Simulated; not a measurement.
`C[CH2][GeH]([F])[Cl]` → `C[CH](Cl)[GeH2][F]`  (isomerisation)

Calculated with an electronic-structure code (gas phase, PBE0-D4/def2-TZVP geometries, no zero-point term in ΔE). CBS: MP2 limit from def2 TZ/QZ plus the TZ coupled-cluster correction, frozen cores. Functionals use def2-TZVPP. B3LYP here is the variant with VWN-RPA as its local correlation; programs differ in this. For Ge outer-core shells are correlated without core-valence functions, which leaves a few kJ/mol of doubt a bond. Scalar relativity is left out up to krypton. Each species was taken in one conformer, which may not be the lowest.

```tsv
level	ΔE (kJ/mol)	difference from CCSD(T)/CBS
PBE0-D4	148.8	2.5
ωB97M-V	148.6	2.3
PBE	144.3	-2.0
B3LYP	149.4	3.1
HF/def2-TZVPP	160.5	14.2
SCS-MP2/def2-TZVPP	149.5	3.2
CCSD/def2-TZVPP	150.7	4.4
CCSD(T)/def2-TZVPP	148.4	2.1
HF/def2-QZVPP	160.2	13.9
MP2/def2-QZVPP	150.1	3.8
CCSD(T)/CBS	146.3	0
```

Largest T1 diagnostic among the species: 0.011.

From PBE to PBE0 (25 % exact exchange), in def2-TZVPP and without D4, ΔE moves by +5.3 kJ/mol. In def2-TZVPP, CCSD(T) changes the Hartree–Fock value by −12.1 kJ/mol (the triples alone add −2.3 kJ/mol) and MP2 changes it by −9.1 kJ/mol.

CCSD(T)/CBS has its own doubt, a few kJ/mol and more with outer-core shells, so smaller differences from it don't rank the levels.

Wall times of runs on species here (11 atoms): CCSD(T)/def2-TZVPP single point (2 runs), 3.8 to 4.4 s each on one NVIDIA H100 GPU, with 2 threads; wB97M-V/def2-TZVPP single point (2 runs), 19 to 21 s each on 2 threads. The processor was AMD EPYC 7R13. The hosts and some GPUs were shared, and the program was a development build.
